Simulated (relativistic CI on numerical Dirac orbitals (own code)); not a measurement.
**Forbidden transitions in Db XXXIV**

Calculated at this level of theory: Dirac-Coulomb-Breit CI, separate exchange-only KLI orbitals for each configuration, model QED, unscaled Slater integrals (own radial code, finite nucleus).

CI space (outside the closed core [Kr] 4d10 4f14): 5s²5p⁶5d⁴, 5s²5p⁶5d³5f, 5s²5p⁵5d⁵, 5s²5p⁶5d³5g, 5s²5p⁶5d³6s, 5s²5p⁵5d⁴5f, 5s5p⁶5d⁵, 5s²5p⁶5d²5f6s, 5s²5p⁶5d³6p, 5s²5p⁵5d⁴5g, 5s5p⁶5d⁴5f, 5s²5p⁶5d²6s6p, 5s²5p⁶5d³6d, 5s²5p⁶5d²5f5g, 5s²5p⁶5d³7s, 5s²5p⁶5d²6s², 5s²5p⁶5d5f6s², 5s²5p⁶5d5g6s², 5s²5p⁵5d²5f6s², 5p⁶5d⁶, 5p⁵5d⁷, 5p⁵5d⁶5f. Double excitations out of closed p, d and f shells are left out; levels of such configurations are missing from the list, as are those of other unlisted configurations, and high levels can miss mixing partners. These lack a partner that the ground configuration has and come out too high: 5s²5p⁵5d⁴5g.

| λ vac (nm) | Lower | Upper | Type | A (s⁻¹) | log gf |
| --- | --- | --- | --- | --- | --- |
| 33.318 | 5s²5p⁶5d⁴ ⁵D2 [6] | 5s²5p⁶5d⁴ ³P1 [28] | M1 | 6.24e+04 | -5.51 |
| 33.766 | 5s²5p⁶5d⁴ ³H4 [8] | 5s²5p⁶5d⁴ ¹G4 [30] | M1 | 2.09e+04 | -5.49 |
| 35.376 | 5s²5p⁶5d⁴ ³H5 [10] | 5s²5p⁶5d⁴ ¹G4 [30] | M1 | 7.27e+04 | -4.91 |
| 37.989 | 5s²5p⁶5d⁴ ³F3 [13] | 5s²5p⁶5d⁴ ¹G4 [30] | M1 | 5.83e+04 | -4.94 |
| 39.042 | 5s²5p⁶5d⁴ ³H4 [8] | 5s²5p⁶5d⁴ ³D3 [26] | M1 | 2.64e+04 | -5.37 |
| 39.191 | 5s²5p⁶5d⁴ ³F3 [5] | 5s²5p⁶5d⁴ ³F4 [17] | M1 | 5.12e+04 | -4.97 |
| 39.382 | 5s²5p⁶5d⁴ ⁵D2 [4] | 5s²5p⁶5d⁴ ³F2 [16] | M1 | 5.23e+04 | -5.22 |
| 40.216 | 5s²5p⁶5d⁴ ⁵D3 [9] | 5s²5p⁶5d⁴ ³F2 [25] | M1 | 7.55e+04 | -5.04 |
| 40.510 | 5s²5p⁶5d⁴ ³F3 [5] | 5s²5p⁶5d⁴ ³F2 [16] | M1 | 1.41e+05 | -4.76 |
| 41.857 | 5s²5p⁶5d⁴ ⁵D4 [20] | 5s²5p⁶5d⁴ ³F4 [32] | M1 | 2.39e+05 | -4.25 |
| 42.342 | 5s²5p⁶5d⁴ ⁵D2 [6] | 5s²5p⁶5d⁴ ³D1 [22] | M1 | 1.86e+05 | -4.82 |
| 42.482 | 5s²5p⁶5d⁴ ⁵D0 [7] | 5s²5p⁶5d⁴ ³D1 [22] | M1 | 1.67e+05 | -4.87 |
| 43.384 | 5s²5p⁶5d⁴ ³H4 [8] | 5s²5p⁶5d⁴ ³G5 [23] | M1 | 3.11e+04 | -5.02 |
| 43.628 | 5s²5p⁶5d⁴ ³F2 [16] | 5s²5p⁶5d⁴ ¹D2 [31] | M1 | 9.42e+04 | -4.87 |
| 44.799 | 5s²5p⁶5d⁴ ³F3 [13] | 5s²5p⁶5d⁴ ³D3 [26] | M1 | 8.53e+04 | -4.75 |
| 44.943 | 5s²5p⁶5d⁴ ⁵D2 [6] | 5s²5p⁶5d⁴ ³F3 [21] | M1 | 2.15e+05 | -4.34 |
| 45.535 | 5s²5p⁶5d⁴ ⁵D2 [4] | 5s²5p⁶5d⁴ ³F2 [15] | M1 | 4.04e+04 | -5.20 |
| 45.535 | 5s²5p⁶5d⁴ ³F4 [3] | 5s²5p⁶5d⁴ ³F3 [13] | M1 | 7.89e+04 | -4.77 |
| 45.691 | 5s²5p⁶5d⁴ ³H5 [10] | 5s²5p⁶5d⁴ ³H6 [24] | M1 | 8.52e+04 | -4.46 |
| 45.698 | 5s²5p⁶5d⁴ ³F3 [13] | 5s²5p⁶5d⁴ ³F2 [25] | M1 | 9.18e+04 | -4.84 |
| 45.788 | 5s²5p⁶5d⁴ ³F2 [16] | 5s²5p⁶5d⁴ ³F3 [29] | M1 | 5.62e+04 | -4.91 |
| 46.079 | 5s²5p⁶5d⁴ ³H5 [10] | 5s²5p⁶5d⁴ ³G5 [23] | M1 | 5.07e+04 | -4.75 |
| 46.289 | 5s²5p⁶5d⁴ ³F2 [15] | 5s²5p⁶5d⁴ ³D3 [26] | M1 | 3.90e+04 | -5.06 |
| 46.851 | 5s²5p⁶5d⁴ ³F4 [17] | 5s²5p⁶5d⁴ ¹G4 [30] | M1 | 5.58e+04 | -4.78 |
| 47.248 | 5s²5p⁶5d⁴ ³F2 [15] | 5s²5p⁶5d⁴ ³F2 [25] | M1 | 8.01e+04 | -4.87 |
| 47.260 | 5s²5p⁶5d⁴ ³H4 [8] | 5s²5p⁶5d⁴ ⁵D4 [20] | M1 | 2.35e+05 | -4.15 |
| 47.279 | 5s²5p⁶5d⁴ ⁵D3 [9] | 5s²5p⁶5d⁴ ³F3 [21] | M1 | 1.29e+05 | -4.52 |
| 47.491 | 5s²5p⁶5d⁴ ⁵D1 [2] | 5s²5p⁶5d⁴ ⁵D0 [7] | M1 | 3.75e+05 | -4.90 |
| 47.535 | 5s²5p⁶5d⁴ ¹I6 [11] | 5s²5p⁶5d⁴ ³H6 [24] | M1 | 7.18e+04 | -4.50 |
| 47.598 | 5s²5p⁶5d⁴ ³F4 [17] | 5s²5p⁶5d⁴ ³F3 [29] | M1 | 8.94e+04 | -4.67 |
| 47.667 | 5s²5p⁶5d⁴ ⁵D1 [2] | 5s²5p⁶5d⁴ ⁵D2 [6] | M1 | 2.24e+05 | -4.42 |
| 47.907 | 5s²5p⁶5d⁴ ³F3 [5] | 5s²5p⁶5d⁴ ³G4 [14] | M1 | 3.15e+04 | -5.01 |
| 47.955 | 5s²5p⁶5d⁴ ¹I6 [11] | 5s²5p⁶5d⁴ ³G5 [23] | M1 | 3.61e+04 | -4.86 |
| 47.960 | 5s²5p⁶5d⁴ ⁵D3 [9] | 5s²5p⁶5d⁴ ⁵D4 [20] | M1 | 7.95e+04 | -4.61 |
| 48.657 | 5s²5p⁶5d⁴ ⁵D2 [4] | 5s²5p⁶5d⁴ ³D1 [12] | M1 | 1.51e+05 | -4.79 |
| 48.694 | 5s²5p⁶5d⁴ ³F3 [5] | 5s²5p⁶5d⁴ ³F3 [13] | M1 | 2.20e+04 | -5.26 |
| 49.442 | 5s²5p⁶5d⁴ ³D1 [12] | 5s²5p⁶5d⁴ ³D1 [22] | M1 | 9.20e+04 | -5.00 |
| 49.957 | 5s²5p⁶5d⁴ ³F4 [3] | 5s²5p⁶5d⁴ ³H5 [10] | M1 | 7.90e+04 | -4.49 |
| 51.492 | 5s²5p⁶5d⁴ ³G4 [14] | 5s²5p⁶5d⁴ ³G5 [23] | M1 | 6.89e+04 | -4.52 |
| 53.564 | 5s²5p⁶5d⁴ ³F4 [3] | 5s²5p⁶5d⁴ ³H4 [8] | M1 | 1.43e+05 | -4.26 |
| 53.577 | 5s²5p⁶5d⁴ ³P0 [1] | 5s²5p⁶5d⁴ ⁵D1 [2] | M1 | 1.57e+05 | -4.69 |
| 54.764 | 5s²5p⁶5d⁴ ⁵D2 [4] | 5s²5p⁶5d⁴ ⁵D3 [9] | M1 | 6.53e+04 | -4.69 |
| 56.969 | 5s²5p⁶5d⁴ ³F3 [5] | 5s²5p⁶5d⁴ ⁵D3 [9] | M1 | 9.26e+04 | -4.50 |
| 57.989 | 5s²5p⁶5d⁴ ³F3 [5] | 5s²5p⁶5d⁴ ³H4 [8] | M1 | 1.64e+04 | -5.13 |
| 58.273 | 5s²5p⁶5d⁴ ⁵D2 [4] | 5s²5p⁶5d⁴ ⁵D2 [6] | M1 | 4.28e+04 | -4.96 |

Terms are leading LS components. Brackets give the number of a level in order of energy, since labels repeat. The list gives strong lines, with weight on those to low levels, among the lowest 400 of 10155 levels, so that lines to higher ones, which can be the strongest, are missing. Levels whose partners in the same complex of configurations lie outside the list can be far off, and so can their lines. Rates are taken at the computed energies, electric ones in the length gauge.

At this charge energies of transitions that change n are usually good to better than 1 %, and those within a shell (Δn = 0) to a few per cent. Terms inside the open d or f shell come out 10 to 20 % too wide with unscaled integrals.

LS names give the leading component of a level, which can be under half, so a name can repeat, a term be missing and a line seem to break the LS rules.

Run time: the calculation behind this took 20 s of wall time on one thread of Intel Xeon Platinum 8488C (Sapphire Rapids). The host was shared with other jobs, which can slow a run.
